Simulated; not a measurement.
Reactions of CH$_{7}$BrSi$_{2}$, SMILES `[SiH3]C[SiH2]Br`.

Program: an electronic-structure code. Geometries: PBE0-D4/def2-TZVP. ΔE: electronic, gas phase. CBS: MP2 limit from def2 TZ/QZ plus the TZ coupled-cluster correction, frozen cores. This one scheme is used for every species. Functionals use def2-TZVPP. B3LYP here is the variant with VWN-RPA as its local correlation; programs differ in this. For Br, Ge outer-core shells are correlated without core-valence functions, which leaves a few kJ/mol of doubt a bond. Scalar relativity is left out up to krypton. Each species was taken in one conformer, which may not be the lowest.

```json
{"reaction": "`[SiH3]C[SiH2]Br` + `C=CNC` → `C=CN(C)[SiH3]` + `C[SiH2]Br`", "HF/CBS(def2) (kcal/mol)": "-12.8", "B3LYP-D4 (kcal/mol)": "-12.6", "CCSD/CBS(def2) (kcal/mol)": "-12.7", "CCSD(T)/CBS(def2) (kcal/mol)": "-12.7"}
{"reaction": "`[SiH3]C[SiH2]Br` + HBr → `Br[SiH2]Br` + `C[SiH3]`", "HF/CBS(def2) (kcal/mol)": "-21.8", "B3LYP-D4 (kcal/mol)": "-19.6", "CCSD/CBS(def2) (kcal/mol)": "-19.8", "CCSD(T)/CBS(def2) (kcal/mol)": "-19.4"}
{"reaction": "`[SiH3]C[SiH2]Br` + HCl → `ClC[SiH2]Br` + SiH₄", "HF/CBS(def2) (kcal/mol)": "18.1", "B3LYP-D4 (kcal/mol)": "18.5", "CCSD/CBS(def2) (kcal/mol)": "20.2", "CCSD(T)/CBS(def2) (kcal/mol)": "20.1"}
{"reaction": "`[SiH3]C[SiH2]Br` + `O=C[SiH](O)Cl` → `O=C[SiH](Cl)O[SiH3]` + `C[SiH2]Br`", "HF/CBS(def2) (kcal/mol)": "-29.9", "B3LYP-D4 (kcal/mol)": "-25.2", "CCSD/CBS(def2) (kcal/mol)": "-24.8", "CCSD(T)/CBS(def2) (kcal/mol)": "-24.0"}
{"reaction": "`[SiH3]C[SiH2]Br` + `CB[SiH](O)Cl` → `CB[SiH]([SiH3])Cl` + `OC[SiH2]Br`", "HF/CBS(def2) (kcal/mol)": "53.2", "B3LYP-D4 (kcal/mol)": "47.5", "CCSD/CBS(def2) (kcal/mol)": "50.7", "CCSD(T)/CBS(def2) (kcal/mol)": "50.2"}
{"reaction": "`[SiH3]C[SiH2]Br` + `[SiH3][O][GeH3]` → `[SiH3][O][GeH2][SiH3]` + `C[SiH2]Br`", "HF/CBS(def2) (kcal/mol)": "-1.8", "B3LYP-D4 (kcal/mol)": "-4.0", "CCSD/CBS(def2) (kcal/mol)": "-2.9", "CCSD(T)/CBS(def2) (kcal/mol)": "-2.9"}
{"reaction": "`[SiH3]C[SiH2]Br` + `BO` → `BO[SiH2]Br` + `C[SiH3]`", "HF/CBS(def2) (kcal/mol)": "-24.5", "B3LYP-D4 (kcal/mol)": "-19.5", "CCSD/CBS(def2) (kcal/mol)": "-19.5", "CCSD(T)/CBS(def2) (kcal/mol)": "-18.7"}
{"reaction": "`[SiH3]C[SiH2]Br` + `FCC[SiH3]` → `F[SiH2]C[SiH3]` + `[SiH3]CCBr`", "HF/CBS(def2) (kcal/mol)": "-15.5", "B3LYP-D4 (kcal/mol)": "-15.8", "CCSD/CBS(def2) (kcal/mol)": "-16.6", "CCSD(T)/CBS(def2) (kcal/mol)": "-16.8"}
{"reaction": "`[SiH3]C[SiH2]Br` + HCl → `Cl[SiH2]Br` + `C[SiH3]`", "HF/CBS(def2) (kcal/mol)": "-23.3", "B3LYP-D4 (kcal/mol)": "-20.7", "CCSD/CBS(def2) (kcal/mol)": "-20.2", "CCSD(T)/CBS(def2) (kcal/mol)": "-19.9"}
{"reaction": "`[SiH3]C[SiH2]Br` + `[CH3][Al]([OH])[SiH3]` → `[CH3][Al]([SiH3])[O][SiH3]` + `C[SiH2]Br`", "HF/CBS(def2) (kcal/mol)": "-32.1", "B3LYP-D4 (kcal/mol)": "-26.3", "CCSD/CBS(def2) (kcal/mol)": "-26.1", "CCSD(T)/CBS(def2) (kcal/mol)": "-25.2"}
```

Largest T1 diagnostic: 0.014, for `BO`.

Wall-clock times of runs on species here (2 to 14 atoms): PBE0-D4/def2-TZVPP single point (25 runs), 0.2 to 5.5 s each; B3LYP-D4/def2-TZVPP single point (25 runs), 0.25 to 9 s each; PBE0-D4/def2-TZVP relaxation (25 runs), 0.65 s to 3.7 min each; PBE0-D4/def2-TZVP vibrational analysis (19 runs), 1.5 s to 3.8 min each; CCSD(T)/def2-TZVPP single point (25 runs), 0.25 s to 9.1 min each. They ran on 2 to 4 threads of various AMD EPYC, Arm Neoverse and Intel Xeon processors (where recorded). Some hosts were shared with other jobs. The program was a development build.
